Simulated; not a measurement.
Species: H2Al, SMILES `[AlH2-]` (charge -1, multiplicity 1).

Problem. Give a relaxed geometry from B3LYP-D3(BJ)/def2-TZVPD run with an electronic-structure code.

Solution. This is not unique; one that fits is the end point of this relaxation (other conformers can exist; outside a Z-matrix the atoms follow the SMILES, hydrogens last).
Cartesian coordinates (Å) in one orientation:
```xyz
3

Al    -0.002     0.776     0.000
H     -1.234    -0.391     0.000
H      1.237    -0.384     0.000
```
